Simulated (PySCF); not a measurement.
Isomers of C5H11ClSi2, one GFN2-xTB conformer each. Single-point energies are computed at PBE0/pcSseg-1 (PySCF, gas phase, no added dispersion term), electronic only.

Problem. Rank them by PBE0/pcSseg-1 energy, lowest first (kJ/mol).
A. `[CH3:1][C:2]1=[CH:3][SiH2:4][C@H:5]1[CH2:6][SiH2:7][Cl:8]` with Si4–C5–C6–Si7 -76°, C5–C6–Si7–Cl8 178°
B. `[CH2:1]=[CH:2][CH2:3]/[CH:4]=[C:5](\[Cl:6])[SiH2:7][SiH3:8]` with C1–C2–C3–C4 -114°, C2–C3–C4–C5 -108°, C4–C5–Si7–Si8 -113°
C. `[SiH3:1][C:2]1=[CH:3][SiH2:4][C@H:5]1[CH2:6][CH2:7][Cl:8]` with Si4–C5–C6–C7 -71°, C5–C6–C7–Cl8 -64°
D. `[SiH3:1][CH2:2][C@@H:3]1[CH:4]=[C:5]1[SiH2:6][CH2:7][Cl:8]` with Si1–C2–C3–C4 150°, C4–C5–Si6–C7 -69°, C5–Si6–C7–Cl8 -59°
E. `[CH2:1]=[CH:2][Si@H:3]([Cl:4])[SiH2:5][CH:6]1[CH2:7][CH2:8]1` with C1–C2–Si3–Cl4 172°, C2–Si3–Si5–C6 -60°, Si3–Si5–C6–C7 -139°

Solution. A (0.0), E (35.7), C (163.7), B (176.7), D (271.3).

As drawn, the lowest has a four-membered ring, which the highest lacks; the highest has a three-membered ring, which the lowest lacks. GFN2-xTB itself gives, in the same order: 0.0, 73.8, 137.7, 158.3, 248.5. Both levels put the same isomer lowest; measured from each level's own lowest isomer, the values differ by up to 38.1 kJ/mol (C=C[Si@H](Cl)[SiH2]C1CC1: 73.8 against 35.7).

Problem. Which frontier levels, dipoles and rotational constants go with these structures?

Solution. 
```csv
SMILES,"HOMO (eV, PBE0/pcSseg-1)",LUMO (eV),dipole (D),"A, B, C (MHz)"
CC1=C[SiH2][C@H]1C[SiH2]Cl,-7.41,-0.07,2.05,"2278, 538.6, 462.6"
C=C[Si@H](Cl)[SiH2]C1CC1,-7.65,-0.68,2.77,"1796, 652.6, 525.2"
[SiH3]C1=C[SiH2][C@H]1CCCl,-7.65,-0.72,1.89,"1560, 701.3, 533.0"
C=CC/C=C(\Cl)[SiH2][SiH3],-7.28,-0.70,1.46,"1727, 548.2, 498.4"
[SiH3]C[C@@H]1C=C1[SiH2]CCl,-7.32,-0.91,2.41,"1321, 835.7, 623.9"
```

Run times: 5 timed runs behind this (PBE0/pcSseg-1 NMR shielding; inputs of 19 atoms) took 57 s to 2 min of wall time each (median 75 s), on one thread of various Arm Neoverse and Intel Xeon processors. The hosts were shared with other jobs.
